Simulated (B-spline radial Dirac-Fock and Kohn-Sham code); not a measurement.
Ra²⁺: eigenvalues, ΔSCF and the reference

System: radium as Ra²⁺ in the configuration [Xe] 4f14 5d10 6s2 6p6.

The density-functional columns are spherical, spin-unpolarised Dirac-Kohn-Sham results without Breit or QED terms: −ε is minus the orbital energy of the initial state and ΔSCF the difference of two total energies. The reference in the last column comes from Dirac-Fock (average of configuration) total-energy differences with a finite nucleus, the Breit interaction including its frequency dependence, and self-energy and vacuum-polarisation corrections. All numbers are from a B-spline atomic structure program, in eV; a selection of levels is shown. The Kohn-Sham columns are given as differences from the reference. For the 1s level of heavy atoms much of the gap between ΔSCF and the reference is the Breit and QED part, -629.9 eV here; for other levels the error of the functional can be larger.

```
     level  LDA −ε − DF  LDA ΔSCF − DF  PBE −ε − DF  PBE ΔSCF − DF  Dirac-Fock
    K (1s)        -95.3         +622.1        -17.4         +702.7    103929.9
   L1 (2s)       -183.1          -45.6       -170.8          -33.7     19259.6
L2 (2p1/2)       -117.0          +62.1       -110.9          +68.1     18504.9
L3 (2p3/2)       -149.3           -6.4       -146.5           -3.7     15465.5
   M1 (3s)       -110.2          -67.8       -106.9          -64.7      4850.4
M2 (3p1/2)        -87.5          -41.6        -86.1          -40.3      4511.0
M3 (3p3/2)        -88.2          -48.1        -87.7          -47.7      3812.7
M4 (3d3/2)        -64.1          -15.9        -64.3          -16.1      3271.4
M5 (3d5/2)        -66.5          -20.3        -66.8          -20.6      3128.7
   N1 (4s)        -65.2          -45.3        -63.6          -43.7      1236.3
N2 (4p1/2)        -55.3          -35.4        -54.6          -34.7      1085.2
N3 (4p3/2)        -54.3          -35.9        -53.5          -35.1       905.9
N4 (4d3/2)        -40.1          -21.6        -39.9          -21.5       662.4
N5 (4d5/2)        -39.9          -21.9        -39.7          -21.8       629.1
N6 (4f5/2)        -19.3           -1.0        -19.7           -1.5       308.0
N7 (4f7/2)        -19.6           -1.5        -20.0           -1.9       300.0
   O1 (5s)        -24.6          -13.8        -24.8          -14.0       278.2
O2 (5p1/2)        -19.1           -8.7        -19.5           -9.0       220.0
O3 (5p3/2)        -19.5           -9.9        -19.6           -9.9       181.0
O4 (5d3/2)         -8.6           +0.2         -8.8           -0.1       93.27
O5 (5d5/2)         -8.6            0.0         -8.8           -0.2       87.68
   P1 (6s)         -7.7           -1.7         -8.0           -2.0       54.94
P2 (6p1/2)         -4.2           +1.3         -4.5           +1.0       37.39
P3 (6p3/2)         -3.9           +1.1         -4.1           +0.9       31.22
```

For the outermost level NIST gives 31 ± 1.6 eV (theoretical); the differences from it are LDA −ε -3.71, LDA ΔSCF +1.31, PBE −ε -3.90, PBE ΔSCF +1.10, Dirac-Fock +0.22 eV.

Values without a named source are computed, but for edge energies of neutral atoms, which are taken from tables.
